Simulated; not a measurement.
Valence configurations of Bh+ (all share [Rn]). Method: Dirac Kohn-Sham, LDA (Slater exchange, Perdew-Wang correlation), spin-unpolarised, spherical densities, finite nucleus; open shells fill j = l - 1/2 first; Fermi nuclear charge, rms radius 5.97 fm (estimated from 0.836 A^(1/3) + 0.57 fm); computed with a radial shooting solver on a logarithmic mesh with Libxc functionals. Energies are relative to 5f14 6d4 7s2; eigenvalues in eV.

valence               E (eV)  e(5f5/2)  e(5f7/2)  e(6d3/2)  e(6d5/2)  e(7p1/2)
5f14 6d4 7s2           0.000   -46.556   -42.463   -13.861         -         -
5f14 6d4 7s1.5 7p0.5   2.916   -47.125   -43.031   -14.323         -    -9.382
5f14 6d5 7s1           3.011   -45.069   -40.978   -12.905   -11.166         -
5f14 6d4 7s1 7p1       5.860   -47.684   -43.589   -14.774         -    -9.663
5f14 6d2 7s2 7p2      11.830   -53.039   -48.931   -18.258         -   -11.152
5f13.5 6d4.5 7s2      15.805   -49.602   -45.444   -14.581   -12.644         -
5f13 6d5 7s2          32.803   -52.653   -48.431   -15.289   -13.238         -
5f13 6d4 7s2 7p1      37.099   -55.498   -51.272   -17.329         -   -10.390
5f12 6d6 7s2          70.408   -58.775   -54.424   -16.674   -14.397         -
5f12 6d4 7s2 7p2      81.864   -64.694   -60.333   -20.922         -   -11.638

NIST lists [Rn] 5f14 6d4 7s2 as the ground configuration; this level of theory agrees among the configurations tried. The energies are those of spherical spin-averaged densities, not of single terms.

Run times: 10 timed runs behind this took 0.26 to 0.28 s of wall time each (median 0.27 s), on one thread (processor not recorded).
